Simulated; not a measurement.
Th+, configuration [Hg] 6p5 6d1 7s2 7p1 (not the ground configuration). Calculated with a radial shooting solver on a logarithmic mesh with Libxc functionals: Dirac Kohn-Sham, PW91, spin-unpolarised, spherical densities, point nucleus; open shells are shared between the two j in proportion to 2j + 1.

Unscreened Slater integrals over Kohn-Sham orbitals (hartree). Large and small components are both included.

| integral | value |
|---|---|
| F0(7p3/2,7p3/2) | 0.19393 |
| F2(7p3/2,7p3/2) | 0.10701 |
| F0(7p3/2,7p1/2) | 0.20379 |
| G2(7p3/2,7p1/2) | 0.10760 |
| F0(7p3/2,7s1/2) | 0.21632 |
| G1(7p3/2,7s1/2) | 0.11763 |
| F0(7p3/2,6d5/2) | 0.22951 |
| F2(7p3/2,6d5/2) | 0.090790 |
| G1(7p3/2,6d5/2) | 0.047869 |
| G3(7p3/2,6d5/2) | 0.038272 |
| F0(7p1/2,7p1/2) | 0.21614 |
| F0(7p1/2,7s1/2) | 0.23246 |
| G1(7p1/2,7s1/2) | 0.15237 |
| F0(7p1/2,6d5/2) | 0.25019 |
| G3(7p1/2,6d5/2) | 0.056438 |
| F0(7s1/2,7s1/2) | 0.25513 |
| F0(7s1/2,6d5/2) | 0.28249 |
| G2(7s1/2,6d5/2) | 0.10294 |
| F0(6d5/2,6d5/2) | 0.33355 |
| F2(6d5/2,6d5/2) | 0.17834 |
| F4(6d5/2,6d5/2) | 0.11974 |

The calculation behind this took 0.22 s of wall time on one thread (processor not recorded).
